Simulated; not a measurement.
Consider the cleavage of the Ge–Si bond: `[CH3][GeH]([SiH3])[Cl]` + NH₃ → `[CH3][GeH]([NH2])[Cl]` + SiH₄.

Computed with an electronic-structure code on PBE0-D4/def2-TZVP structures; ΔE is electronic, products minus reactants. CBS: MP2 limit from def2 TZ/QZ plus the TZ coupled-cluster correction, frozen cores. This one scheme is used for every species. For Ge outer-core shells are correlated without core-valence functions, which leaves a few kJ/mol of doubt a bond. Scalar relativity is left out up to krypton. One conformer a species, not always the lowest.

```tsv
species	HF/def2-SVP energy (Eh)
`[CH3][GeH]([SiH3])[Cl]`	-2865.26525
NH₃	-56.14875
`[CH3][GeH]([NH2])[Cl]`	-2630.26930
SiH₄	-291.15391
```

Task: Work out ΔE.

Result: ΔE = (-2630.26930) + (-291.15391) − (-2865.26525) − (-56.14875) = -0.00921 Eh = -0.25 eV. CCSD(T)/CBS gives -0.04 eV.

Largest T1 diagnostic among the species: 0.011.

In def2-TZVPP, CCSD(T) changes the Hartree–Fock value by +0.13 eV (the triples alone add +0.01 eV) and MP2 changes it by +0.10 eV. At CCSD(T), def2-SVP lies −0.15 eV from the extrapolated value and def2-TZVPP −0.05 eV. From BLYP to BHLYP (50 % exact exchange), in def2-TZVPP and without D4, ΔE moves by −0.08 eV.

Wall-clock times of runs on species here (4 to 11 atoms): PBE0-D4/def2-TZVPP single point (4 runs), 0.45 to 4.7 s each; CCSD(T)/def2-TZVPP single point (4 runs), 1 s to 4 min each. They ran on 2 to 4 threads of AMD EPYC 7R13 or Arm Neoverse V1 (where recorded). Some hosts were shared with other jobs. The program was a development build.
